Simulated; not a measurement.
Species: SnSe, charge 0, singlet. SnSe (SMILES [Se]=[Sn]).
B3LYP-D3(BJ)/def2-TZVP minimum from the program:
```
Sn
Se 1 2.3464
```

Total energies in def2-TZVPP, 10 correlated electrons, 23 frozen orbitals. UHF or UKS for unpaired electrons; spin-orbit terms are left out. Cores are frozen in correlated methods (noble-gas shells, and filled d and f shells in the p block). Past Kr the def2 sets carry scalar-relativistic core potentials. Spin-orbit terms, left out, reach several kcal/mol for Br and I, and more for heavier atoms. The T1 diagnostic of SeSn ([Se]=[Sn], singlet) is 0.029 in the CCSD(T) run and 0.032 in the CCSDT(Q) run.

```json
[
 {"method": "HF", "program": "unnamed code", "energy (Eh)": "-2613.25248", "minus CCSDT(Q) (mEh)": "258.11"},
 {"method": "MP2", "program": "unnamed code", "energy (Eh)": "-2613.47569", "minus CCSDT(Q) (mEh)": "34.91"},
 {"method": "CCSD", "program": "unnamed code", "energy (Eh)": "-2613.49241", "minus CCSDT(Q) (mEh)": "18.19"},
 {"method": "CCSD(T)", "program": "unnamed code", "energy (Eh)": "-2613.50821", "minus CCSDT(Q) (mEh)": "2.38"},
 {"method": "CCSDT(Q)", "program": "unnamed code", "energy (Eh)": "-2613.51059", "minus CCSDT(Q) (mEh)": "0.00"}
]
```

Rough core times of the program's runs on a shared machine: CCSD(T) under 20 s, CCSDT(Q) 2 min.
